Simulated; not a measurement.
Input (RPA@PBE/def2-TZVPP):

Input:
```yaml
crystal:
  periodic: [false, false, false]
  atoms:
    - {symbol: Cr, position_ang: [-0.00000000, 0.00000000, -0.00000000]}
    - {symbol: O, position_ang: [-1.11336117, -1.17073606, -0.14895301]}
    - {symbol: O, position_ang: [-0.05768559, 1.30204394, -0.96630065]}
    - {symbol: O, position_ang: [1.17104676, -0.13130788, 1.11525367]}
basis:
  gaussian:
    orbitals: def2-TZVPP
hamiltonian:
  xc: pbe
total_charge: -1
magnetization: {spin_polarized: true, initial_magnetization: 1}
correlation: {method: rpa, electrons: outside_noble_gas}
```

Output:

```
Functional definition: PBE
integrals: 0.21 GiB planned
1081 factors; integrals over basis functions are off by at most 1.0e-3 eV
mean field: 0.62 GiB planned
mean field evaluation 1: about -34543.1564 eV, gradient 7.1e1 eV
mean field evaluation 2: about -34543.1570 eV, gradient 7.1e1 eV
mean field evaluation 4: about -34489.6142 eV, gradient 1.7e2 eV
mean field evaluation 8: about -34557.8164 eV, gradient 2.9e-2 eV
mean field evaluation 16: about -34555.8522 eV, gradient 9.4e0 eV
mean field evaluation 32: about -34556.1703 eV, gradient 2.3e-6 eV
mean field evaluation 64: about -34516.4380 eV, gradient 8.0e1 eV
mean field evaluation 96: about -34534.7080 eV, gradient 1.1e1 eV
mean field -34557.81619693 eV, -1269.9763211079 hartree, gradient 1.1e-6 eV, S^2 0.763018; 6 other end points of the search recorded, 0 dependent functions left out
12 core orbitals not correlated
reference -34496.79413110 eV, -1267.7338015511 hartree; 13, 12 occupied and 132, 133 virtual orbitals, 1081 factors
Total energy: -34540.82578438 eV, -1269.3519349633 hartree
```

The spin state was set by rule; other spins were not relaxed.
